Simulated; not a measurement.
The nuclear charge of the hassium ion Hs+ is varied continuously with 107 electrons held in [Rn] 5f14 6d5 7s2. Calculated with a radial shooting solver on a logarithmic mesh with Libxc functionals: Dirac Kohn-Sham, PBE, spin-unpolarised, spherical densities, finite nucleus; open shells fill j = l - 1/2 first; Fermi nuclear charge, rms radius 5.97 fm (estimated from 0.836 A^(1/3) + 0.57 fm). By the Hellmann-Feynman theorem dE/dZ = E(electron-nucleus)/Z, the electronic potential at the nucleus (averaged over a nucleus of fixed radius).

| Z | E (hartree) | E(electron-nucleus)/Z (hartree) | HOMO | e(HOMO) (eV) | <r> HOMO (bohr) |
|---|---|---|---|---|---|
| 107 | -41792.9026 | -1057.61 | 6d5/2 | -3.435 | 2.359 |
| 107.2 | -42004.8427 | -1061.80 | 6d5/2 | -5.136 | 2.275 |
| 107.4 | -42217.6224 | -1066.00 | 6d5/2 | -6.940 | 2.204 |
| 107.6 | -42431.2456 | -1070.23 | 6d5/2 | -8.836 | 2.143 |
| 107.8 | -42645.7158 | -1074.48 | 6d5/2 | -10.819 | 2.089 |
| 108 | -42861.0370 | -1078.74 | 6d5/2 | -12.883 | 2.041 |
| 108.2 | -43077.2130 | -1083.02 | 6d5/2 | -15.023 | 1.997 |
| 108.4 | -43294.2480 | -1087.33 | 6d5/2 | -17.235 | 1.956 |
| 108.6 | -43512.1459 | -1091.65 | 6d5/2 | -19.517 | 1.919 |
| 108.8 | -43730.9110 | -1096.00 | 6d5/2 | -21.865 | 1.884 |
| 109 | -43950.5476 | -1100.37 | 6d5/2 | -24.277 | 1.852 |

The central difference of E at Z = 108 is -1078.743 hartree, to compare with the third column; the second derivative is -21.4 hartree.

Cost: 11 timed runs behind this took 0.21 to 0.23 s of wall time each (median 0.23 s), on one thread (processor not recorded).
